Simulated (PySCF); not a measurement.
Here is a job for PySCF.
```python
from pyscf import gto, scf, dft

mol = gto.Mole()
mol.atom = '''
    Sb    0.317716    0.149767    0.120067
    F    -1.053745    0.638952   -1.260176
    F    -0.746646   -1.487629    0.579795
'''
mol.basis = 'def2-svp'
mol.ecp = {'Sb': 'def2-svp'}
mol.charge = 0
mol.spin = 1
mol.verbose = 4
mol.build()

mf = dft.UKS(mol)
mf.xc = 'b3lyp'
mf.kernel()
mf.analyze()
```

Task: Give the total energy at the level B3LYP/def2-SVP in PySCF.

Result: -439.8715 Eh

Task: What nuclear repulsion energy does B3LYP/def2-SVP give?

Result: 124.3476 Eh

Task: What is the computed HOMO energy (B3LYP/def2-SVP)?

Result: -6.08 eV

Task: What is the computed dipole moment (B3LYP/def2-SVP)?

Result: 4.10 D

Task: What is the computed <S^2> (B3LYP/def2-SVP)?

Result: 0.752

These values belong to the state on which the SCF converged, which isn't shown to be the lowest.
